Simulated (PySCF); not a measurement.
From one molecule to another.

First species: C5H15NSi2.
Atom-mapped SMILES: `[CH3:1][CH:2]([CH3:3])[Si@@H:4]1[CH2:5][CH2:6][SiH2:7][NH:8]1` (hydrogens: H9, H10, H11 on C1; H12 on C2; H13, H14, H15 on C3; H16 on Si4; H17, H18 on C5; H19, H20 on C6; H21, H22 on Si7; H23 on N8)

Cartesian coordinates in Å at the PBE0-D3(BJ)/def2-SVP level; atoms count from 1:
```
atom  x, y, z in Å
C1    -2.486    1.410    0.565
C2    -1.659    0.135    0.724
C3    -1.758   -0.777   -0.496
Si4    0.139    0.545    1.154
C5     1.093    1.413   -0.235
C6     2.569    0.973   -0.164
Si7    2.615   -0.843    0.369
N8     1.138   -0.885    1.295
H9    -2.134    2.012   -0.290
H10   -3.549    1.179    0.380
H11   -2.438    2.050    1.460
H12   -2.045   -0.416    1.604
H13   -1.407   -0.265   -1.408
H14   -2.800   -1.088   -0.682
H15   -1.147   -1.685   -0.377
H16    0.122    1.366    2.413
H17    0.987    2.509   -0.198
H18    0.647    1.091   -1.193
H19    3.111    1.162   -1.105
H20    3.096    1.546    0.619
H21    2.605   -1.789   -0.797
H22    3.828   -1.176    1.183
H23    0.891   -1.665    1.893
```

Second species: C3H7P.
InChI=1S/C3H7P/c1-3-4-2/h3-4H,1H2,2H3

Levels: CAM-B3LYP/def2-SVPD for HOMO energy, LUMO energy, HOMO–LUMO gap and static isotropic polarisability; TDDFT CAM-B3LYP/def2-SVPD for lowest singlet excitation. Geometries: PBE0-D3(BJ)/def2-SVP. Each structure is a single optimised conformer of the isolated species, non-relativistic unless stated; the electronic structure was computed with PySCF and density fitting.

Dipoles, sizes and rotational constants follow the conformer. The torsions of the flexible species, by atom-mapped SMILES:
- `[CH2:1]=[CH:2][PH:3][CH3:4]`: C1–C2–P3–C4 118°

The conformers of `CC(C)[Si@@H]1CC[SiH2]N1` aren't listed.

(1) Which has the higher LUMO energy?

(2) Which of the two has the higher static isotropic polarisability, and by how much?

(3) Which of the two has the higher HOMO energy, and by how much?

(4) Which has the higher S1 energy?

(5) Which has the higher HOMO–LUMO gap?

## Answers

(1) The first: 1.12 eV against 0.80 eV, a difference of 0.32 eV.

(2) The first: 115.9 au against 66.0 au, a difference of 49.9 au.

(3) The second: -7.86 eV against -8.37 eV, a difference of 0.51 eV.

(4) The first: 6.31 eV against 5.67 eV, a difference of 0.64 eV.

(5) The first: 9.49 eV against 8.66 eV, a difference of 0.83 eV.

On the first: The principal polarisabilities are 103.7, 110.0 and 134.0 au; their mean is the isotropic value. The 10 singlets span 6.31 to 8.07 eV, and their oscillator strengths add up to 0.16.

On the second: The polarisability is 9.78 Å³ as a volume (1 au = 0.148185 Å³), or 1.65 au for each of the 40 electrons. The 6 singlets span 5.67 to 7.28 eV, and their oscillator strengths add up to 0.44.

Of two timed runs behind this (TDDFT CAM-B3LYP/def2-SVPD; inputs of 11 to 23 atoms), the shorter took 15 s of wall time and the longer 11 min, on one thread of Arm Neoverse N1 or Arm Neoverse V1. The hosts were shared with other jobs, which can slow a run.
